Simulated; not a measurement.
Mulliken charges of CH3BBrN (`BrB1CN1`) from ωB97M-V/def2-TZVPP (PBE0-D4/def2-TZVP geometry).

```csv
atom,x (Å),y (Å),z (Å),charge (e)
Br1,0.063,-1.868,1.990,-0.050
B2,-0.015,-0.598,0.601,0.091
C3,0.550,0.551,-0.270,-0.236
N4,-0.774,-0.102,-0.384,-0.169
H5,1.255,0.360,-1.077,0.112
H6,0.551,1.583,0.080,0.112
H7,-1.568,0.007,-0.985,0.139
```

By hand: the dipole of these point charges (1 e Å = 4.8032 D).

Σ q r = (-0.019, 0.145, -0.165) e Å, of length 0.220 e Å = 1.06 D.

How does the dipole of the full density compare? (Best estimate.)

The calculation gave: (-0.169, 0.180, -0.293) e Å, 1.84 D; the point charges give 0.58 times that, at 23° from its direction.

Point charges leave out the atoms' own dipoles, such as those of lone pairs, and Mulliken's split depends on the basis, so the two needn't agree.

Wall times of runs on this molecule (7 atoms): PBE0-D4/def2-TZVPP single point, 2.7 s; PBE0-D4/def2-TZVP vibrational analysis, 1.7 min. They ran on 2 threads of Arm Neoverse V2. The hosts were shared, and the program was a development build.
